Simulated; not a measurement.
The numbers below are computed, except where a source is named.
Rn V, 82 electrons, occupied as [Hg] 6p(1/2: 1, 3/2: 1). Level of theory: Dirac Kohn-Sham, relativistic LDA (MacDonald-Vosko exchange, VWN5 correlation), spin-unpolarised, spherical densities, finite nucleus; Fermi nuclear charge, rms radius 5.6915 fm (a radial shooting solver on a logarithmic mesh with Libxc functionals).

Normalised radial functions P(r) = r R(r) (large component), r in bohr:

```
   r/bohr * 5p3/2, o 5d5/2, + 6p1/2 (the largest magnitude, 1.26, reaches the edge; | marks zero, & curves that meet)
  0.00123                             &
 0.001654                             &
 0.002224                             &
  0.00299                             &
 0.004019                             o&
 0.005404                             o&
 0.007265                             o+*
 0.009847                             o &
  0.01324                             o + *
   0.0178                             |o + *
  0.02393                             |o +   *
  0.03217                             | o+    *
  0.04326                             | + o  *
  0.05816                             +  *  o
  0.07819                          &  |       o
   0.1051                    *    +   |       o
   0.1425                    *     +  |    o
   0.1915                          o  * +
   0.2575                  o          |     +     *
   0.3462                 o           |   +         *
   0.4655                         + o *
   0.6259         *         +         |            o
   0.8415  *                     +    |                      o
    1.131         *                   |      +              o
    1.521                    *        |             o  +
    2.061                           * |     o          +
    2.771                             *o        +
    3.726                             &  +
     5.01                             &+
    6.735                             &
```

5p3/2: eigenvalue -162.02 eV, 3 radial nodes at r = 0.0680, 0.193, 0.463 bohr, <r> = 0.895 bohr, 90 % of the charge inside 1.28 bohr. 5d5/2: eigenvalue -87.373 eV, 2 radial nodes at r = 0.174, 0.486 bohr, <r> = 1.08 bohr, 90 % of the charge inside 1.59 bohr. 6p1/2: eigenvalue -48.791 eV, 4 radial nodes at r = 0.0587, 0.173, 0.408, 0.961 bohr, <r> = 1.95 bohr, 90 % of the charge inside 2.78 bohr.

The calculation behind this took 0.15 s (wall time) on one thread (processor not recorded).
